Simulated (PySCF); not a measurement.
C5H6O2, SMILES CC(=O)[C@H]1C=CO1. Heavy atoms are numbered as in [CH3:1][C:2](=[O:3])[C@H:4]1[CH:5]=[CH:6][O:7]1. Hydrogens are named by the atom that carries them.

Coordinates come from a PBE0-D3(BJ)/def2-SVP optimisation. The structure was generated by enumeration; whether it is a known compound was not checked. The values are those of a single conformer.

The numbers are results of ωB97X/def2-TZVP run with PySCF, not measurements.

ESP charges are fitted to the potential on shells at 1.4 to 2.0 van der Waals radii. Atomic charges (e), one atom of each kind:

```
atom      Löwdin  ESP fit  meta-Löwdin    IAO
--------  ------  -------  -----------  -----
C1 (CH3)   -0.26    -0.49        -0.38  -0.47
C2         -0.33     0.58         0.40   0.41
O3          0.14    -0.51        -0.42  -0.43
C4 (CH)    -0.22     0.22         0.09   0.06
C5 (CH)    -0.17    -0.51        -0.24  -0.27
C6 (CH)    -0.22     0.08         0.10   0.08
O7          0.22    -0.33        -0.37  -0.39
H on C1     0.14     0.14         0.13   0.16
H on C4     0.16     0.09         0.14   0.17
H on C5     0.14     0.25         0.14   0.17
H on C6     0.13     0.18         0.13   0.16
```

Computed Mayer and Wiberg (Löwdin basis) orders of the bonds:
```
bond   Mayer  Wiberg
-----  -----  ------
C1–C2   0.96    1.26
C2–O3   2.08    2.67
C2–C4   0.93    1.10
C4–C5   1.00    1.14
C5–C6   1.85    1.97
C4–O7   0.94    1.27
C6–O7   1.06    1.53
```
